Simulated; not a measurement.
Pa37+, 54 electrons, occupied as [Kr] 4d10 4f8. Method: scalar-relativistic Kohn-Sham, exchange-only LDA, spin-polarised, spherical densities, point nucleus; open shells are filled with parallel spins first (spin-orbit coupling, left out, can overturn this in heavy ions); computed with a radial shooting solver on a logarithmic mesh with Libxc functionals.

X-ray form factor f0, the Fourier transform of the density (f0(0) = 54):

| sin(theta)/lambda (1/angstrom) | f0 (electrons) |
|---|---|
| 0.05 | 53.931 |
| 0.1 | 53.724 |
| 0.15 | 53.382 |
| 0.2 | 52.908 |
| 0.25 | 52.308 |
| 0.3 | 51.588 |
| 0.4 | 49.823 |
| 0.5 | 47.685 |
| 0.6 | 45.261 |
| 0.8 | 39.914 |
| 1 | 34.468 |
| 1.25 | 28.321 |
| 1.5 | 23.416 |
| 2 | 17.333 |

Time and hardware: the run behind this took 0.22 s of wall time on one thread (processor not recorded).
